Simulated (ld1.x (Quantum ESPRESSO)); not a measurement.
**thorium (Th), TM: configuration errors across variants**

```
Element                 : thorium (Th)
Generator               : ld1.x (Quantum ESPRESSO) 7.5
Type                    : norm-conserving Troullier–Martins (Kleinman–Bylander form)
Functional              : PBEsol
Relativity              : scalar-relativistic
Frozen core             : [Rn]
Valence charge          : 4
Reference configuration : 5f0 6d3 7s1 7p0
Partial waves           : 7s (bound): rc 3.25 bohr; 7p (bound, empty): rc 3.85 bohr; 5f (bound, empty): rc 1.50 bohr; 6d (bound): rc 2.50 bohr
Local potential         : the d channel
Core correction         : Bessel-smoothed model core, default radius (core density twice the valence density)
```

All-electron excitation energies from the reference (eV): (1) 5f0 6d2 7s0 7p0 17.697; (2) 5f0 6d2 7s1 7p1 1.865; (3) 5f0 6d2.5 7s1.5 7p0 -0.741; (4) 5f1 6d2 7s0 7p0 6.549.

Tests that are not counted but printed errors over 1 eV. “base”: 5f0 6d2 7s2 7p0 (solver errors, printed error -51.2 eV); 5f1 6d1 7s1 7p0 (solver errors, printed error -3.0 eV); 1 more. “wave 5f (bound): rc 1.50 bohr becomes 5f (bound): rc 0.96 bohr”: 5f0 6d2 7s2 7p0 (solver errors, printed error -51.2 eV); 5f1 6d1 7s1 7p0 (solver errors, printed error -3.1 eV); 1 more. “wave 5f (bound): rc 1.50 bohr becomes 5f (bound): rc 1.54 bohr”: 5f0 6d2 7s2 7p0 (solver errors, printed error -51.2 eV); 5f1 6d1 7s1 7p0 (solver errors, printed error -3.0 eV); 1 more. “wave 5f (bound): rc 1.50 bohr becomes 5f (bound): rc 1.78 bohr”: 5f0 6d2 7s2 7p0 (solver errors, printed error -51.2 eV); 5f1 6d1 7s1 7p0 (solver errors, printed error -3.0 eV); 1 more. “wave 5f (bound): rc 1.50 bohr becomes 5f (bound): rc 1.90 bohr”: 5f0 6d2 7s2 7p0 (solver errors, printed error -51.2 eV); 5f1 6d1 7s1 7p0 (solver errors, printed error -3.0 eV); 1 more.

A true bound ghost makes a file unfit for plane-wave use even where its test errors are small: the radial tests pick states by their node count and pass the ghost by. Where a test does run into it, the solver fails or the error is huge.

Errors AE − PS in meV (a dash: test not solved or not reliable):

| change | (1) | (2) | (3) | (4) | bound ghosts |
| --- | --- | --- | --- | --- | --- |
| base | -87 | +75 | +4.3 | -531 | s |
| wave 5f (bound): rc 1.50 bohr becomes 5f (bound): rc 0.96 bohr | -87 | +75 | +4.3 | -549 | s |
| wave 5f (bound): rc 1.50 bohr becomes 5f (bound): rc 1.54 bohr | -87 | +75 | +4.3 | -529 | s |
| wave 5f (bound): rc 1.50 bohr becomes 5f (bound): rc 1.78 bohr | -87 | +75 | +4.3 | -510 | s |
| wave 5f (bound): rc 1.50 bohr becomes 5f (bound): rc 1.90 bohr | -87 | +75 | +4.3 | -493 | s |
| wave 5f (bound): rc 1.50 bohr becomes 5f (bound): rc 2.16 bohr | -87 | +75 | +4.3 | -445 | s |

Task: Give the same row for: wave 5f (bound): rc 1.50 bohr becomes 5f (bound): rc 1.22 bohr.

Result: -87, +75, +4.3, -539; bound ghosts: s. Not counted: 5f0 6d2 7s2 7p0 (solver errors, printed error -51.2 eV); 5f1 6d1 7s1 7p0 (solver errors, printed error -3.1 eV); 1 more.

Cost: 7 timed runs behind this needed 2.1 s of wall time each, on one thread (processor not recorded).
